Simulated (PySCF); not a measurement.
Isomers of C9H9N, one GFN2-xTB conformer each. Single-point energies are computed at PBE0/pcSseg-1 (PySCF, gas phase, no added dispersion term), electronic only.

| SMILES | GFN2-xTB relative energy (kcal/mol) |
| --- | --- |
| C=C1C=CC([C@@H](C)C#N)=C1 | 67.6 |
| Cn1ccc2ccccc21 | 0.0 |
| CC#Cc1ccccc1N | 48.1 |
| [H]\N=C/C1=C/C=C\C=C/C=C\1 | 88.1 |

Conformers: `[CH2:1]=[C:2]1[CH:3]=[CH:4][C:5]([C@@H:6]([CH3:7])[C:8]#[N:9])=[CH:10]1` with C4–C5–C6–C7 -63°; `[H]\[N:1]=[CH:2]/[C:3]1=[CH:4]/[CH:5]=[CH:6]\[CH:7]=[CH:8]/[CH:9]=[CH:10]\1` with N1–C2–C3–C4 174°, C3–C4–C5–C6 57°, C5–C6–C7–C8 -59°, C7–C8–C9–C10 59°, C2–C3–C10–C9 119°.

Task: What does PBE0/pcSseg-1 give for the same structures?

Result: 
```csv
SMILES,PBE0/pcSseg-1 E (Eh),PBE0/pcSseg-1 (kcal/mol),GFN2-xTB (kcal/mol),point group
Cn1ccc2ccccc21,-402.60312,0.0,0.0,–
CC#Cc1ccccc1N,-402.54643,35.6,48.1,–
C=C1C=CC([C@@H](C)C#N)=C1,-402.52545,48.7,67.6,C1
[H]\N=C/C1=C/C=C\C=C/C=C\1,-402.49706,66.6,88.1,C1
```

Both levels put the same isomer lowest; measured from each level's own lowest isomer, the values differ by up to 21.5 kcal/mol ([H]\N=C/C1=C/C=C\C=C/C=C\1: 88.1 against 66.6). As drawn, the lowest has an aromatic ring, which the highest lacks; the highest has a C=N bond, an N–H bond and a C=C bond outside aromatic rings, which the lowest lacks.

Task: Which frontier levels, dipoles and rotational constants go with these structures?

Result: 
```tsv
SMILES	HOMO (eV, PBE0/pcSseg-1)	LUMO (eV)	dipole (D)	A, B, C (MHz)
Cn1ccc2ccccc21	-5.85	-0.27	2.55	2699, 1320, 891.4
CC#Cc1ccccc1N	-5.77	-0.53	2.01	2904, 834.8, 651.3
C=C1C=CC([C@@H](C)C#N)=C1	-6.73	-2.21	4.45	2971, 795.4, 761.4
[H]\N=C/C1=C/C=C\C=C/C=C\1	-6.73	-1.69	3.06	2417, 1110, 871.2
```

Cost: 4 timed runs behind this (PBE0/pcSseg-1 NMR shielding; inputs of 19 atoms) needed 28 to 51 s of wall time each, on one thread of Arm Neoverse V1 (where recorded). Some hosts were shared with other jobs, which can slow a run.
